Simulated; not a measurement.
Coupled-cluster diagnostics for MoSe₂.

Geometry of the singlet (B3LYP-D4/def2-TZVP):

```xyz
3

Mo    0.5156   -1.2756   -0.1061
Se    0.0069    0.8396   -1.0866
Se   -0.5225    0.4360    1.1927
```

In the def2 sets Mo takes a core potential; there is no spin–orbit coupling. Correlated methods freeze 18 core orbitals; core or outer-core shells of Mo, Se are correlated, in sets that lack core-valence functions. No other spin state of charge 0 was run. Another isomer (triplet) lies 2.72 eV lower at PBE0-D4/def2-TZVP; other spin states weren't run for this one.

(1) Estimate the CCSD(T) correlation energy, the shares of MP2 and (T), T1 and the reference's ⟨S²⟩ for: charge 0, singlet, own geometry in def2-TZVPP; and the rough time on 4 threads of Arm Neoverse V1 on a shared host.

Results:

(1) 
| state | basis | correlation (eV) | MP2 share (%) | (T) share (%) | T1 | ⟨S²⟩ (pure) | wall time | remarks |
| --- | --- | --- | --- | --- | --- | --- | --- | --- |
| charge 0, singlet, own geometry | def2-TZVPP | -28.362 | 94.5 | 5.5 | 0.043 | 0.00 (0.00) | 73 s | restricted SCF unstable |
Customary marks for T1 are 0.02 (closed shells), 0.045 (open shells) and about 0.05 (3d metals). T1 exceeds 0.02 in 1 of 1 rows and 0.045 in 0; the higher it lies, the less the single-reference result can be trusted.
